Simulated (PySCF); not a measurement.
ClO, charge +1, triplet, geometry from GFN2-xTB (a state made from the parent by changing its charge; the spin is typed, not shown lowest); SVWN5/aug-cc-pVDZ run with PySCF.

A correct input:

PySCF was given this input:
```python
from pyscf import gto, scf, dft

mol = gto.Mole()
mol.atom = '''
    Cl   -0.00000000   -0.00000000   -0.46314092
    O     0.00000000    0.00000000    0.98417445
'''
mol.basis = 'aug-cc-pvdz'
mol.charge = 1
mol.spin = 2
mol.verbose = 3
mol.build()

mf = dft.UKS(mol)
mf.xc = 'lda,vwn'
mf.kernel()
```

It converges to -532.89864 Eh.

Edit:
```diff
 mf.xc = 'lda,vwn'
+mf.max_cycle = 2
 mf.kernel()
```

### Question
What happens when this is run?

### Answer
max_cycle is too small for the SCF. The run doesn't converge: `SCF not converged.`.

Edit:
```diff
-    O     0.00000000    0.00000000    0.98417445
+O     0,00000000    0.00000000    0.98417445
 '''
```

### Question
Predict the outcome of the edited job.

### Answer
A coordinate of atom 2 has a decimal comma. PySCF reads the comma as a separator, so the numbers shift by one place and O lands at the origin, only 0.46 Å from Cl. At this collapsed geometry the run doesn't converge: `SCF not converged.`.

Edit:
```diff
 mf.xc = 'lda,vwn'
+mf.disp = 'd3-bj'
 mf.kernel()
```

### Question
Predict the outcome of the edited job.

### Answer
The dispersion key is misspelt. The run stops with an error: `ValueError: Unknown dispersion version d3-bj.`.
